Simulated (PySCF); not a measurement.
A mixed set of molecules.

All values: CAM-B3LYP/def2-SVPD (PySCF) at PBE0-D3(BJ)/def2-SVP geometries, gas phase, one conformer each. Core orbitals are frozen in the response; Δα² is half the sum of the squared differences of the principal polarisabilities. Atoms past krypton carry effective core potentials. Dipoles and anisotropies that the point group forbids are given as zero.

Question: Rank by dipole moment, highest first.
A. `[O:1]=[C:2]([CH2:3][O:4][SiH3:5])[O:6][SiH3:7]` with O1–C2–C3–O4 172°, C2–C3–O4–Si5 177°, O1–C2–O6–Si7 -1°
B. `[SiH2:1]1[PH:2][SiH2:3][PH:4][SiH2:5][PH:6]1` with P6–Si1–P2–Si3 65°, Si1–P2–Si3–P4 -65°, P2–Si3–P4–Si5 74°, Si3–P4–Si5–P6 -78°
C. bicyclo[2.2.2]octa-2,5,7-triene (`C1=CC2C=CC1C=C2`)
D. `[CH3:1][CH2:2][C:3](=[O:4])[OH:5]` with C1–C2–C3–O4 1°, C2–C3–O5–H 180°
E. `Fc1ccccc1F`

Answer: E (2.64 D), D (1.70 D), A (1.38 D), B (1.20 D), C (0.00 D).

Question: Rank by vertical ionisation energy (ΔSCF), lowest first.
A. `CCC(=O)O`
B. `c1cc(F)c(cc1)F`
C. `[SiH3]O[SiH]1OCCO1`
D. `[NH2][Cd][NH2]`
E. `C1=C\C=C/C=C\C=C/1`

Answer: E (8.11 eV), D (9.02 eV), B (9.44 eV), C (10.45 eV), A (10.80 eV).

Question: Rank by HOMO energy, highest first.
A. `Fc1ccccc1F`
B. `P1[SiH2]P[SiH2]P[SiH2]1`
C. `C1=CC2C=CC1C=C2`
D. `C(CO[SiH3])(O[SiH3])=O`
E. `[NH2][Cd][NH2]`
F. `[SiH]1(O[SiH3])OCCO1`

Answer: C (-7.40 eV), E (-8.14 eV), B (-8.37 eV), A (-8.62 eV), F (-9.60 eV), D (-9.81 eV).

All values together:

```
                 SMILES    formula  μ (D)  HOMO (eV)  LUMO (eV)  α (Å³)  Δα (Å³)  electrons  α per electron (Å³)  ΔSCF removal energy (eV)
             Fc1ccccc1F     C6H4F2   2.64      -8.62       0.33   10.05     5.82         58                0.173                      9.44
[SiH2]1P[SiH2]P[SiH2]P1    H9P3Si3   1.20      -8.37       0.41   23.87     6.88         96                0.249                      8.93
         [NH2][Cd][NH2]     CdH4N2   1.49      -8.14       0.21    7.21     4.00         66                0.109                      9.02
     C1=C\C=C/C=C\C=C/1       C8H8   0.00      -7.39      -0.33   13.65     5.94         56                0.244                      8.11
        C1=CC2C=CC1C=C2       C8H8   0.00      -7.40       0.91   11.83     2.53         56                0.211                      8.15
     [SiH3]O[SiH]1OCCO1  C2H8O3Si2   1.52      -9.60       0.92   11.79     2.34         72                0.164                     10.45
   O=C(CO[SiH3])O[SiH3]  C2H8O3Si2   1.38      -9.81       0.68   12.96     3.51         72                0.180                         –
               CCC(=O)O     C3H6O2   1.70      -9.74       1.05    6.68     2.01         40                0.167                     10.80
```

Conformers: `[SiH2:1]1[PH:2][SiH2:3][PH:4][SiH2:5][PH:6]1` with P6–Si1–P2–Si3 65°, Si1–P2–Si3–P4 -65°, P2–Si3–P4–Si5 74°, Si3–P4–Si5–P6 -78°; `[CH:1]1=[CH:2]\[CH:3]=[CH:4]/[CH:5]=[CH:6]\[CH:7]=[CH:8]/1` with C1–C2–C3–C4 55°, C3–C4–C5–C6 -55°, C5–C6–C7–C8 55°, C2–C1–C8–C7 -55°; `[SiH3:1][O:2][SiH:3]1[O:4][CH2:5][CH2:6][O:7]1` with Si1–O2–Si3–O4 -50°, O2–Si3–O4–C5 105°, Si3–O4–C5–C6 27°, O4–C5–C6–O7 -33°, C5–C6–O7–Si3 25°; `[O:1]=[C:2]([CH2:3][O:4][SiH3:5])[O:6][SiH3:7]` with O1–C2–C3–O4 172°, C2–C3–O4–Si5 177°, O1–C2–O6–Si7 -1°; `[CH3:1][CH2:2][C:3](=[O:4])[OH:5]` with C1–C2–C3–O4 1°, C2–C3–O5–H 180°.

A dash marks a removal energy that wasn't run or isn't settled.

By how much does the ΔSCF value exceed −ε(HOMO) over the species that have both?

By 0.56 to 1.06 eV, 0.81 eV on average, over 7 species.

Cost: 8 timed runs behind this (TDDFT CAM-B3LYP/def2-SVPD; inputs of 7 to 16 atoms) took 15 s to 9.2 min of wall time each (median 62 s), on one thread of various AMD EPYC and Arm Neoverse processors (where recorded). Some hosts were shared with other jobs, which can slow a run.
